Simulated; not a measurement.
Cd I, configuration [Kr] 4d10 5p2 (not the ground configuration). Calculated with a radial shooting solver on a logarithmic mesh with Libxc functionals: non-relativistic Kohn-Sham, Tao-Mo meta-GGA, spin-polarised, spherical densities, point nucleus; open shells are filled with parallel spins first (spin-orbit coupling, left out, can overturn this in heavy ions); meta-GGA in the generalised Kohn-Sham scheme; relativity is left out, which matters for an element this heavy.

X-ray form factor f0, the Fourier transform of the density (f0(0) = 48):

sin(theta)/lambda (1/angstrom)  f0 (electrons)
0.05                                    46.899
0.1                                     44.441
0.15                                    41.660
0.2                                     38.826
0.25                                    35.990
0.3                                     33.242
0.4                                     28.381
0.5                                     24.630
0.6                                     21.884
0.8                                     18.227
1                                       15.517
1.25                                    12.474
1.5                                      9.892
2                                        6.695

Cost: the calculation behind this took 0.24 s of wall time on one thread (processor not recorded).
